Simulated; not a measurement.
Trend from Hf3+ to Rn3+: ionisation energy by Delta-SCF between NIST ground configurations, and size. Calculated with a radial shooting solver on a logarithmic mesh with Libxc functionals: scalar-relativistic Kohn-Sham, LDA (Slater exchange, Perdew-Wang correlation), spin-polarised, spherical densities, finite nucleus; open shells are filled with parallel spins first (spin-orbit coupling, left out, can overturn this in heavy ions); Fermi nuclear charge, rms radius of each element as measured or else 0.836 A^(1/3) + 0.57 fm.

\begin{tabular}{lrrrrrrr}
species & configuration & configuration of the ion & IE (eV) & NIST (eV) & kind & -e(HOMO) (eV) & r at 0.001 e/bohr^3 (bohr) \\ \hline
Hf3+ & [Xe] 4f14 5d1 & [Xe] 4f14 & 33.332 & 33.37 & semi-emp. & 27.780 (5d) & 3.27 \\
Ta3+ & [Xe] 4f14 5d2 & [Xe] 4f14 5d1 & 35.884 & 35 & theory & 30.082 (5d) & 3.38 \\
W3+ & [Xe] 4f14 5d3 & [Xe] 4f14 5d2 & 38.332 & 38.2 & semi-emp. & 32.302 (5d) & 3.41 \\
Re3+ & [Xe] 4f14 5d4 & [Xe] 4f14 5d3 & 40.714 & 39 & theory & 34.463 (5d) & 3.40 \\
Os3+ & [Xe] 4f14 5d5 & [Xe] 4f14 5d4 & 43.047 & 41 & theory & 36.581 (5d) & 3.37 \\
Ir3+ & [Xe] 4f14 5d6 & [Xe] 4f14 5d5 & 41.989 & 40 & theory & 35.626 (5d) & 3.35 \\
Pt3+ & [Xe] 4f14 5d7 & [Xe] 4f14 5d6 & 44.589 & 43 & theory & 37.970 (5d) & 3.32 \\
Au3+ & [Xe] 4f14 5d8 & [Xe] 4f14 5d7 & 47.089 & 45 & theory & 40.233 (5d) & 3.28 \\
Hg3+ & [Xe] 4f14 5d9 & [Xe] 4f14 5d8 & 49.519 & 48.6 & exp. & 42.438 (5d) & 3.24 \\
Tl3+ & [Xe] 4f14 5d10 & [Xe] 4f14 5d9 & 51.901 & 51.14 & exp. & 44.603 (5d) & 3.20 \\
Pb3+ & [Xe] 4f14 5d10 6s1 & [Xe] 4f14 5d10 & 43.393 & 42.333 & exp. & 38.363 (6s) & 3.37 \\
Bi3+ & [Hg] & [Xe] 4f14 5d10 6s1 & 45.652 & 45.4 & exp. & 40.457 (6s) & 3.45 \\
Po3+ & [Hg] 6p1 & [Hg] & 35.216 & 36 & theory & 30.744 (6p) & 3.67 \\
At3+ & [Hg] 6p2 & [Hg] 6p1 & 38.044 & 39.650 & semi-emp. & 33.297 (6p) & 3.75 \\
Rn3+ & [Hg] 6p3 & [Hg] 6p2 & 40.726 & 37 & theory & 35.754 (6p) & 3.76 \\
\end{tabular}

Reference values: NIST Atomic Spectra Database (exp. = measured, semi-emp. = semi-empirical, theory = theoretical value adopted there). Open shells are spherical and high-spin; term and fine-structure splittings are not resolved. Spin-orbit splitting is averaged out at the scalar-relativistic level.

Run times: 30 timed runs behind this needed 0.23 to 0.28 s of wall time each (median 0.26 s), on one thread (processor not recorded).
